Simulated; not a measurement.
Isolated molecules relaxed with PBE0-D4/def2-TZVP; ΔE leaves out vibrations. CBS: MP2 limit from def2 TZ/QZ plus the TZ coupled-cluster correction, frozen cores. Functionals use def2-TZVPP. B3LYP here is the variant with VWN-RPA as its local correlation; programs differ in this. Each species was taken in one conformer, which may not be the lowest.

Reaction (substitution at a C–C bond): `F/C=C/C(F)F` + `OC(F)(F)F` → `FC(F)OC(F)(F)F` + `C=CF`

(1) Is it downhill or uphill in electronic energy at CCSD(T)/CBS, and by how much? (An estimate is asked.)

(2) What do these levels give: PBE-D4, r2SCAN-D4, PBE0-D4, ωB97M-V, PBE, B3LYP, MP2/def2-TZVPP, SCS-MP2/def2-TZVPP, CCSD/def2-TZVPP, HF/def2-QZVPP, SCS-MP2/def2-QZVPP, HF/CBS(def2)? (An estimate is asked.)

Largest T1 diagnostic among the species: 0.012.

Results:

(1) The calculation gave: Uphill: ΔE = +28.0 kJ/mol.

(2) The program gave: PBE-D4 28.5, r2SCAN-D4 22.9, PBE0-D4 28.0, ωB97M-V 24.1, PBE 29.6, B3LYP 27.7, MP2/def2-TZVPP 28.8, SCS-MP2/def2-TZVPP 27.1, CCSD/def2-TZVPP 24.9, HF/def2-QZVPP 18.4, SCS-MP2/def2-QZVPP 29.1, HF/CBS(def2) 18.4 kJ/mol.

In def2-TZVPP, CCSD(T) changes the Hartree–Fock value by +5.8 kJ/mol (the triples alone add −0.4 kJ/mol) and MP2 changes it by +10.1 kJ/mol.

Wall times of runs on species here (6 to 9 atoms): PBE-D4/def2-TZVPP single point (4 runs), 1.1 to 5.5 s each; PBE0-D4/def2-TZVP vibrational analysis (3 runs), 30 to 81 s each. They ran on 2 to 4 threads of AMD EPYC 7R13 or Arm Neoverse V2 (where recorded). Some hosts were shared, and the program was a development build.
